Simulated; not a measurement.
The structure below was handed to an optimiser as a first guess. SiCH2, start arrangement: cis-bent.

```xyz
4

Si    -0.5416     0.0000    -0.8913
C     -0.5416     0.0000     0.9788
H      0.6938     0.0000    -1.6012
H      0.3893     0.0000     1.5138
```
Charge 0, spin multiplicity 1.

Method: frozen-core CCSD(T)/def2-TZVP, restricted.

After 8 energy evaluations the energy has fallen by 10.6 kcal/mol and the network of the start is kept, and the end is a cis-bent chain H–Si–C–H. The end point (Cs): first-order saddle, 1795i cm⁻¹. The lowest imaginary mode moves mainly H4, H3. The symmetry of the start probably held the run here.
Followed downhill from there, the structure relaxes by a further 70.5 kcal/mol and now the bonds are those of the previous point: a trans-bent chain H–Si–C–H (now against before: C–Si 1.66 against 2.03 Å; H–Si 1.48 against 1.53 Å; sorted bond angles differing by up to 40°; H–C–Si–H torsions 180° against 0°). The end point (Cs): minimum.

Final geometry:
```xyz
4

Si    -0.4139     0.0062    -0.7692
C      0.0817     0.1095     0.8134
H      0.4590    -0.3802    -1.8989
H     -0.1269     0.3113     1.8548
```

Another start of this set ends 35.2 kcal/mol lower at this level (C=[Si]; C2v). The log notes that the restricted HF determinant, a minimum among restricted ones, is lowered by spin polarisation, as is common in HF with low-lying triplets, stretched bonds or diradicals. The multiplicity was held at 1; other spin states were not compared, and one may lie lower. At the end point: The T1 diagnostic is 0.059, a warning sign for a single-reference method. So large a drop along so stiff a mode may mean that the electronic configuration changes on the way. Bonds are judged by distance (1.2 times the sum of covalent radii, 1.32 for bridging hydrogen, 1.5 where pieces are held stiffly; atoms across a flat four-ring of two O, N, S or halogen bridges, and doubly bridged s-block atoms, are not joined).
